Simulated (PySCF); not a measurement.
In(Cl)3(SH2) (Cl3H2InS), SMILES S.[Cl][In]([Cl])[Cl] (of its parts, which are bonded in the computed structure), neutral, multiplicity 1.

Geometry: B3LYP-D3(BJ)/def2-SVP. The structure was generated by enumeration; whether it is a known compound was not checked. The def2 effective core potentials stand for the cores of In; spin–orbit coupling is left out.

Two levels are set side by side: PBE/def2-TZVP (PySCF) and B3LYP/def2-TZVP (PySCF). Same geometry, gas phase. Differences are taken from unrounded values.

| quantity | B3LYP |
|---|---|
| orbital gap (eV) | 5.87 |
| highest occupied level (eV) | -8.64 |
| lowest empty level (eV) | -2.77 |
| dipole moment (D) | 4.21 |
| mean polarisability (bohr³) | 95.3 |

### Question
What does PBE give, and how far is it from B3LYP? (The exact figures need the calculation; the answer reports its results.)

### Answer

```tsv
quantity	PBE	PBE minus B3LYP
orbital gap (eV)	4.16	-1.71
highest occupied level (eV)	-7.50	1.14
lowest empty level (eV)	-3.34	-0.57
dipole moment (D)	4.18	-0.04
mean polarisability (bohr³)	98.3	3.0
```

PBE's occupied levels lie high since its potential decays too fast outside the molecule; exact exchange lowers them and widens the gap. Loosely held outer electrons make PBE densities more polarisable. Differences between two approximate levels are no errors against the true value.

Rough cost on one machine, each run with all the roots and properties that it gave: B3LYP against PBE within a factor of 2.
